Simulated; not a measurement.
Harmonic frequencies (cm⁻¹) at PBE0-D4/def2-TZVP from the program: 99, 170, 363, 430, 475, 496, 607, 772, 775, 867, 899, 933, 977, 998, 1062, 1086, 1183, 1209, 1260, 1274, 1318, 1352, 1365, 1395, 1462, 1486, 1748, 3061, 3078, 3092, 3104, 3145, 3249.

Task: Which molecule is it?
A. `FC1=CCCC1F`
B. `FC1=CCC(F)C1`
C. `F[C@H]1C=CC[C@@H]1F`
D. `FC1=CC(F)CC1`

Result: D.

Wall-clock times of runs on species here: PBE0-D4/def2-TZVP vibrational analysis (4 runs), 3.9 to 7.9 min each. They ran on 4 threads of Arm Neoverse N1 or Arm Neoverse V2. Shared hosts; development build.
